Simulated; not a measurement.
Md26+, configuration [Xe] 4f14 5d5 6d2 (not the ground configuration). Calculated with a radial shooting solver on a logarithmic mesh with Libxc functionals: scalar-relativistic Kohn-Sham, B86b exchange with PBE correlation, spin-polarised, spherical densities, point nucleus; open shells are filled with parallel spins first (spin-orbit coupling, left out, can overturn this in heavy ions).

Radial electron density D(r) = 4 pi r^2 rho(r):

r (bohr),D(r) (e/bohr),spin D(r)
0.002327,88.83,-0.00133
0.003079,110.7,-0.00158
0.004074,131.4,-0.00176
0.00539,146.3,-0.00180
0.007132,151.2,-0.00157
0.009437,144.7,-0.000636
0.01249,133.4,0.00321
0.01652,132.1,0.0192
0.02204,154.7,0.0809
0.02916,190.3,0.268
0.03858,203.8,0.729
0.05104,178.9,1.56
0.06753,161.9,2.38
0.08936,189.4,2.09
0.1182,191.5,0.421
0.1564,138.8,0.497
0.207,133.8,3.92
0.2739,144.0,3.41
0.3624,88.19,-0.0278
0.4794,48.92,6.71
0.6395,33.10,11.8
0.8461,11.70,6.22
1.119,4.091,3.66
1.481,1.424,1.42
1.96,0.1188,0.119
2.593,0.001385,0.00138

D(r) has 4 maxima, at r = 0.00696, 0.0368, 0.104, 0.253 bohr, and minima at 0.0148, 0.0649, 0.182 bohr, inside which lie 1.81, 10.67, 30.21 electrons.

Run time: the calculation behind this took 0.37 s of wall time on one thread (processor not recorded).
